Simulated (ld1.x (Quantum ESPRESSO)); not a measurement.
# Tb (Z = 65) PAW: all-electron and pseudo phase curves

```
Element                 : Tb
Generator               : ld1.x (Quantum ESPRESSO) 7.5
Type                    : PAW
Functional              : PBE
Relativity              : fully relativistic
Frozen core             : [Kr] 4d10 4f8
Valence charge          : 11
Reference configuration : 5s2 5p6 5d1 6s1.75 6p0.25
Partial waves           : 5s (bound): rcut 1.85, rcutus 2.25 bohr; 6s (bound): rcut 1.85, rcutus 2.25 bohr; 5p (bound): rcut 2.10, rcutus 2.90 bohr; 6p (bound): rcut 2.10, rcutus 2.90 bohr; 5d (bound): rcut 1.85, rcutus 2.20 bohr; 5d channel at 2 Ry: rcut 1.85, rcutus 2.20 bohr
Local potential         : all-electron potential smoothed inside 2.10 bohr (lloc = -2)
Core correction         : a·sin(br)/r model core, default radius (ld1.x builds one for every PAW set, though the input has nlcc=.false.)
Augmentation charge     : GAUSS, radius 2.10 bohr
```

Open shells are filled in proportion to 2j + 1 (rel_dist='average').

The phase is arctan(r·u′/u) with u = r·R(r), unwrapped; energies in Ry, scanned from -6 to 5 Ry. A pole is an energy at which the radial function vanishes at the test radius. The pseudo phase is shifted by a multiple of π to meet the all-electron one at the reference energy, and phase errors are pseudo minus all-electron; the curves can meet again beyond the range given. Levels narrower than the energy grid can be missing from the lists of poles.

Q: For each channel, where are the poles, and over which energies does the pseudopotential scatter like the atom?

A:

| channel | radius (bohr) | reference energy (Ry) | poles, all-electron | poles, pseudo | unbroken range about the reference energy with phases within 0.05 rad | phase error 1 Ry above the reference energy (rad) |
| --- | --- | --- | --- | --- | --- | --- |
| s | 3.14 | -0.32 | -3.77, 1.68 | -3.77, 1.67 | below 3.8 | -0.000 |
| p1/2 | 3.14 | -0.12 | -2.26, 2.62 | -2.26, 1.69 | below 0.3 | -0.125 |
| p3/2 | 3.14 | -0.10 | -1.89, 2.96 | -1.89, 1.48 | below 0.3 | -0.347 |
| d3/2 | 3.14 | -0.21 | 0.31, 4.91 | 0.31, 4.91 | the whole range | -0.000 |
| d5/2 | 3.14 | -0.19 | 0.36, 5.00 | 0.36 | the whole range | -0.000 |

The ghost test of this file was not conclusive.

Phases in the s channel:

```tsv
E (Ry)	all-electron	pseudo
-6.00	1.429	1.429
-5.74	1.425	1.425
-5.48	1.421	1.421
-5.22	1.416	1.416
-4.96	1.411	1.411
-4.70	1.404	1.404
-4.44	1.395	1.395
-4.18	1.381	1.381
-3.92	1.333	1.333
-3.66	-1.709	-1.709
-3.40	-1.748	-1.748
-3.14	-1.765	-1.765
-2.88	-1.780	-1.780
-2.62	-1.796	-1.796
-2.36	-1.814	-1.814
-2.10	-1.836	-1.836
-1.84	-1.864	-1.864
-1.58	-1.901	-1.901
-1.32	-1.953	-1.953
-1.06	-2.031	-2.031
-0.80	-2.163	-2.163
-0.54	-2.423	-2.422
-0.28	-2.986	-2.985
-0.02	-3.765	-3.763
0.24	-4.213	-4.212
0.50	-4.421	-4.421
0.76	-4.534	-4.535
1.02	-4.606	-4.606
1.28	-4.656	-4.657
1.54	-4.694	-4.696
1.80	-4.726	-4.728
2.06	-4.755	-4.757
2.32	-4.782	-4.785
2.58	-4.808	-4.814
2.84	-4.837	-4.845
3.10	-4.870	-4.881
3.36	-4.910	-4.928
3.62	-4.963	-4.995
3.88	-5.040	-5.103
4.14	-5.168	-5.310
4.40	-5.417	-5.807
4.66	-5.981	-6.719
4.92	-6.803	-7.269
```

Cost: the run behind this took 3.5 s of wall time on one thread (processor not recorded).
